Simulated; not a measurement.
Start from `P[SiH2]CCl` and change one atom or group to get `S[SiH2][SiH2]CCl`.

PBE0-D4/def2-TZVP geometries, multiplicity 1. Each molecule was computed in one conformer, which needn't be the lowest.

```csv
property,`P[SiH2]CCl`
LUMO energy (PBE/def2-TZVPP) / eV,-0.89
LUMO energy (ωB97M-V/def2-TZVPP) / eV,1.87
HOMO–LUMO gap (ωB97M-V/def2-TZVPP) / eV,11.65
HOMO–LUMO gap (B3LYP/def2-TZVPP) / eV,7.29
HOMO energy (ωB97M-V/def2-TZVPP) / eV,-9.78
HOMO energy (PBE/def2-TZVPP) / eV,-6.53
```

(1) Give the same properties after the change, and the shifts. (An estimate is asked.)

## Answers

(1) The program gave:
```csv
property,`S[SiH2][SiH2]CCl`,shift
LUMO energy (PBE/def2-TZVPP) / eV,-1.73,-0.84
LUMO energy (ωB97M-V/def2-TZVPP) / eV,0.87,-1.00
HOMO–LUMO gap (ωB97M-V/def2-TZVPP) / eV,10.28,-1.37
HOMO–LUMO gap (B3LYP/def2-TZVPP) / eV,6.04,-1.25
HOMO energy (ωB97M-V/def2-TZVPP) / eV,-9.41,0.37
HOMO energy (PBE/def2-TZVPP) / eV,-6.16,0.37
```

With PBE0 the HOMO rises by 0.33 eV and the LUMO falls by 0.97 eV, so the gap narrows by about 1.30 eV. PBE moves the HOMO by 0.37 eV and ωB97M-V by 0.37 eV.

B3LYP here is the variant with VWN-RPA as its local correlation; programs differ in this.

Positive LUMOs are unbound, so they and the gaps depend on the basis.

Wall-clock times of runs on species here (10 to 12 atoms): PBE0-D4/def2-TZVPP single point (2 runs), 4.3 to 5 s each on 2 to 4 threads; PBE0-D4/def2-TZVP vibrational analysis, 3.4 min on 2 threads. They ran on Arm Neoverse V1 or Arm Neoverse V2. The hosts were shared with other jobs. The program was a development build.
